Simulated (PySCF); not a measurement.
## Computed vibrations of LrSF

LrSF (singlet). PySCF 2.14.0, RKS PBE0, Lr Stuttgart RSC 1997 with ECP60, S def2-SVP, F def2-SVP; non-relativistic Hamiltonian with scalar-relativistic core potentials where named; density fitting; no spin-orbit coupling. Central differences of gradients.

```xyz
3

Lr   -0.0993    0.0000   -0.2003
S     1.8261    0.0000    1.0656
F    -1.7029    0.0000    0.9704
```

Run from Python with OMP_NUM_THREADS=2. Where DIIS fails, smearing, a level shift and second-order steps follow.
It took 55 s on 2 threads of Arm Neoverse V2, on a shared host.

(1) What are the harmonic wavenumbers and infrared intensities?

(2) Is this a minimum?

## Answers

(1) Modes are labelled in Cs; negative numbers are unstable modes, those under 60 cm⁻¹ near the noise; a finer grid moves soft modes by up to 10 cm⁻¹.
```csv
cm⁻¹,km/mol,symmetry
141,6.0,a'
436,36.0,a'
583,85.7,a'
```

(2) Yes. Ideal gas at 298.15 K and 1 bar: S = 306.8 J/(mol K), Cp = 51.6 J/(mol K), H − H(0 K) = 12.8 kJ/mol (rigid rotor, harmonic modes, spin degeneracy alone).
